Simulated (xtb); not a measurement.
xtb input (GFN2-xTB):

```bash
xtb mol.xyz --gfn 2 --sp --chrg -1 --uhf 0
```
mol.xyz:
```
7

F      1.86634897     0.73467285     0.09414465
C      1.06687628    -0.28632079    -0.56969637
C     -0.28987229    -0.14691123    -0.08185120
F     -0.54503482    -0.17261334     1.33522460
F     -1.08498213    -1.16310657    -0.54379500
F     -0.91560871     1.02836842    -0.42840379
H      1.45146609    -1.24650024    -0.20524886
```

Output:

```
-----------------------------------------------------------
     |                   =====================                   |
     |                           x T B                           |
     |                   =====================                   |
     |                         S. Grimme                         |
     |          Mulliken Center for Theoretical Chemistry        |
     |                    University of Bonn                     |
      -----------------------------------------------------------

   xtb is free software: you can redistribute it and/or modify it under
   the terms of the GNU Lesser General Public License as published by
   the Free Software Foundation, either version 3 of the License, or
   (at your option) any later version.

   xtb is distributed in the hope that it will be useful,
   but WITHOUT ANY WARRANTY; without even the implied warranty of
   MERCHANTABILITY or FITNESS FOR A PARTICULAR PURPOSE.  See the
   GNU Lesser General Public License for more details.

   Cite this work as:
   * C. Bannwarth, E. Caldeweyher, S. Ehlert, A. Hansen, P. Pracht,
     J. Seibert, S. Spicher, S. Grimme, WIREs Comput. Mol. Sci., 2020, 11,
     e01493. DOI: 10.1002/wcms.1493

   for GFN2-xTB:
   * C. Bannwarth, S. Ehlert and S. Grimme., J. Chem. Theory Comput., 2019,
     15, 1652-1671. DOI: 10.1021/acs.jctc.8b01176
   for GFN1-xTB:
   * S. Grimme, C. Bannwarth, P. Shushkov, J. Chem. Theory Comput., 2017,
     13, 1989-2009. DOI: 10.1021/acs.jctc.7b00118
   for GFN0-xTB:
   * P. Pracht, E. Caldeweyher, S. Ehlert, S. Grimme, ChemRxiv, 2019, preprint.
     DOI: 10.26434/chemrxiv.8326202.v1
   for GFN-FF:
   * S. Spicher and S. Grimme, Angew. Chem. Int. Ed., 2020, 59, 15665-15673.
     DOI: 10.1002/anie.202004239

   for ALPB and GBSA implicit solvation:
   * S. Ehlert, M. Stahn, S. Spicher, S. Grimme, J. Chem. Theory Comput.,
     2021, 17, 4250-4261. DOI: 10.1021/acs.jctc.1c00471

   for ddCOSMO and CPCM-X implicit solvation:
   * M. Stahn, S. Ehlert, S. Grimme, J. Phys. Chem. A,
     2023, XX, XXXX-XXXX. DOI: 10.1021/acs.jpca.3c04382

   for DFT-D4:
   * E. Caldeweyher, C. Bannwarth and S. Grimme, J. Chem. Phys., 2017,
     147, 034112. DOI: 10.1063/1.4993215
   * E. Caldeweyher, S. Ehlert, A. Hansen, H. Neugebauer, S. Spicher,
     C. Bannwarth and S. Grimme, J. Chem. Phys., 2019, 150, 154122.
     DOI: 10.1063/1.5090222
   * E. Caldeweyher, J.-M. Mewes, S. Ehlert and S. Grimme, Phys. Chem. Chem. Phys.
     2020, 22, 8499-8512. DOI: 10.1039/D0CP00502A

   for sTDA-xTB:
   * S. Grimme and C. Bannwarth, J. Chem. Phys., 2016, 145, 054103.
     DOI: 10.1063/1.4959605

   in the mass-spec context:
   * V. Asgeirsson, C. Bauer and S. Grimme, Chem. Sci., 2017, 8, 4879.
[...]
 SCC (total)                   0 d,  0 h,  0 min,  0.003 sec
 SCC setup                      ...        0 min,  0.000 sec (  1.903%)
 Dispersion                     ...        0 min,  0.000 sec (  1.590%)
 classical contributions        ...        0 min,  0.000 sec (  0.291%)
 integral evaluation            ...        0 min,  0.000 sec ( 15.747%)
 iterations                     ...        0 min,  0.001 sec ( 47.240%)
 molecular gradient             ...        0 min,  0.001 sec ( 31.024%)
 printout                       ...        0 min,  0.000 sec (  2.050%)

         :::::::::::::::::::::::::::::::::::::::::::::::::::::
         ::                     SUMMARY                     ::
         :::::::::::::::::::::::::::::::::::::::::::::::::::::
         :: total energy             -23.904279426014 Eh    ::
         :: gradient norm              0.019098989560 Eh/a0 ::
         :: HOMO-LUMO gap              7.085596299288 eV    ::
         ::.................................................::
         :: SCC energy               -23.967459796200 Eh    ::
         :: -> isotropic ES            0.176564241623 Eh    ::
         :: -> anisotropic ES         -0.010039055676 Eh    ::
         :: -> anisotropic XC         -0.016543094913 Eh    ::
         :: -> dispersion             -0.003433836885 Eh    ::
         :: repulsion energy           0.063180370185 Eh    ::
         :: add. restraining           0.000000000000 Eh    ::
         :: total charge              -1.000000000000 e     ::
         :::::::::::::::::::::::::::::::::::::::::::::::::::::

           -------------------------------------------------
          |                Property Printout                |
           -------------------------------------------------

    * Orbital Energies and Occupations

         #    Occupation            Energy/Eh            Energy/eV
      -------------------------------------------------------------
         1        2.0000           -0.6696419             -18.2219
       ...           ...                  ...                  ...
         7        2.0000           -0.4093042             -11.1377
         8        2.0000           -0.4006626             -10.9026
         9        2.0000           -0.3460442              -9.4163
        10        2.0000           -0.3444647              -9.3734
        11        2.0000           -0.3365010              -9.1567
        12        2.0000           -0.3320148              -9.0346
        13        2.0000           -0.3166443              -8.6163
        14        2.0000           -0.3134343              -8.5290
        15        2.0000           -0.2916986              -7.9375
        16        2.0000           -0.2897148              -7.8835
        17        2.0000           -0.2639445              -7.1823
        18        2.0000           -0.2343696              -6.3775
        19        2.0000           -0.1348064              -3.6683 (HOMO)
Note: The following floating-point exceptions are signalling: IEEE_DENORMAL
normal termination of xtb
        20                          0.1255844               3.4173 (LUMO)
        21                          0.1738626               4.7310
        22                          0.2324716               6.3259
        23                          0.3017877               8.2121
        24                          0.4171454              11.3511
        25                          0.4712530              12.8234
      -------------------------------------------------------------
                  HL-Gap            0.2603909 Eh            7.0856 eV
             Fermi-level           -0.0046110 Eh           -0.1255 eV

     #   Z          covCN         q      C6AA      α(0)
     1   9 F        0.778    -0.378    13.247     4.299
     2   6 C        2.683    -0.169    32.371     9.311
     3   6 C        3.325     0.460    17.778     6.701
     4   9 F        0.782    -0.325    12.608     4.194
     5   9 F        0.788    -0.270    11.982     4.089
     6   9 F        0.787    -0.263    11.911     4.077
     7   1 H        0.924    -0.055     4.228     3.216

 Mol. C6AA /au·bohr⁶  :        666.998218
 Mol. C8AA /au·bohr⁸  :      13848.288567
 Mol. α(0) /au        :         35.886436

Wiberg/Mayer (AO) data.
largest (>0.10) Wiberg bond orders for each atom

 ---------------------------------------------------------------------------
     #   Z sym  total        # sym  WBO       # sym  WBO       # sym  WBO
 ---------------------------------------------------------------------------
     1   9 F    0.882 --     2 C    0.841
     2   6 C    3.014 --     3 C    1.089     7 H    0.959     1 F    0.841
     3   6 C    3.741 --     2 C    1.089     5 F    0.913     6 F    0.910
                             4 F    0.798
     4   9 F    0.959 --     3 C    0.798
     5   9 F    1.018 --     3 C    0.913
     6   9 F    1.025 --     3 C    0.910
     7   1 H    0.997 --     2 C    0.959
 ---------------------------------------------------------------------------

Topologies differ in total number of bonds
Writing topology from bond orders to xtbtopo.mol

molecular dipole:
                 x           y           z       tot (Debye)
 q only:       -0.735      -0.243      -0.264
   full:       -0.863      -0.379       0.173       2.435
molecular quadrupole (traceless):
                xx          xy          yy          xz          yz          zz
 q only:       -4.878      -2.516       1.950       0.202      -0.226       2.928
  q+dip:       -4.197      -3.780       2.311       1.189      -1.185       1.886
   full:       -4.336      -3.407       2.735       1.532      -0.820       1.601

           -------------------------------------------------
          | TOTAL ENERGY              -23.904279426014 Eh   |
          | GRADIENT NORM               0.019098989560 Eh/α |
          | HOMO-LUMO GAP               7.085596299288 eV   |
           -------------------------------------------------

------------------------------------------------------------------------
------------------------------------------------------------------------
 total:
 SCF:
```
